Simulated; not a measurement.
Reactions of `CC[SiH2]O`.

Calculated with an electronic-structure code (gas phase, PBE0-D4/def2-TZVP geometries, no zero-point term in ΔE). CCSD(T)/CBS adds triple-zeta CCSD(T) − MP2 to the extrapolated MP2 energy (def2 sets, frozen cores). This one scheme is used for every species. DFT in def2-TZVPP. For Se outer-core shells are correlated without core-valence functions, which leaves a few kJ/mol of doubt a bond. Scalar relativity is left out up to krypton. Each species was taken in one conformer, which may not be the lowest.

| reaction | r2SCAN-D4 (kJ/mol) | CCSD(T)/CBS(def2) (kJ/mol) |
| --- | --- | --- |
| `CC[SiH2]O` + `FB[SeH]` → `CC[Se]BF` + silanol | 36 | 32 |
| `CC[SiH2]O` + `C#CCC` → `C#CCCCC` + silanol | 39 | 34 |
| `CC[SiH2]O` + orthosilicic acid → `O[SiH2]O[Si](O)(O)O` + ethane | -140 | -140 |
| `CC[SiH2]O` + `S[SiH](Cl)Cl` → `O[SiH2]S[SiH](Cl)Cl` + ethane | -90 | -87 |
| `CC[SiH2]O` + `C=O` → `O=CC[SiH2]O` + CH₄ | -74 | -61 |

Largest T1 diagnostic: 0.015, for `C=O`.

Wall-clock times of runs on species here: PBE0-D4/def2-TZVP vibrational analysis (10 runs), 1.7 s to 4.1 min each. They ran on 2 to 4 threads of various AMD EPYC, Arm Neoverse and Intel Xeon processors (where recorded), plus one NVIDIA H100 GPU for one of the runs. Some shared hosts and GPUs; development build.
